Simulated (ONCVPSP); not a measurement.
# Pseudopotential generation for cerium: ONCV, PBEsol, scalar-relativistic.

ONCVPSP 4.0.1 input, shortened (lines: element, Z, core and valence counts, functional; n l f; lmax; l rc ep ncon nbas qcut; lloc lpopt rc5 dvloc0; l nproj debl; icmod fcfact rcfact), PBEsol, scalar-relativistic:

```
  Ce 58.00    9    3  -116133      upf
    1    0    2.00
    2    0    2.00
    2    1    6.00
    3    0    2.00
    3    1    6.00
    3    2   10.00
    4    0    2.00
    4    1    6.00
    4    2   10.00
    4    3    1.00
    5    0    2.00
    5    1    6.00
    3
    0    2.65    0.00    4    7    5.40
    1    2.95    0.00    4    8    4.50
    2    2.75    0.42    4    8    3.90
    3    0.90    0.00    4    7   11.20
    4    5    0.85    1.00
    0    2    0.40
    1    1    1.00
    2    2    1.90
    3    2    3.80
    1    0.30    0.00
```

In the s channel the program set the typed energies aside and used -2.342, 0.050 Ha. In the d channel the program set the typed energies aside and used -0.868, 1.032 Ha.

All-electron outer shells of the reference configuration (PBEsol, scalar-relativistic, ld1.x):

| shell | level (eV) | outermost node (bohr) | outermost maximum (bohr) |
| --- | --- | --- | --- |
| 5p | -45.94 | 0.81 | 1.53 |
| 4f | -28.70 | – | 0.71 |

Results:

| Property | Result |
| --- | --- |
| Cutoffs needed | 259 Ha and 348 Ha (the cutoffs (Ha) at which the residual kinetic energy of the hardest occupied pseudo-wave falls to 1 and 0.1 mHa per electron) |
| Ghost test | ghosts flagged at negative energy: s at -379.7 eV, p at -176.2 eV; GHOST(+) flagged for d at 70.2 eV; a true bound ghost makes a file unfit for plane-wave use |
| Configuration tests | 1 of 4 tests not solved or not reliable |
| rms error of d²Exc/dni dnj | 25.18 mHa without and 4.38 mHa with the model core |

Generation and tests took about 4.6 s on one core of a shared server CPU.
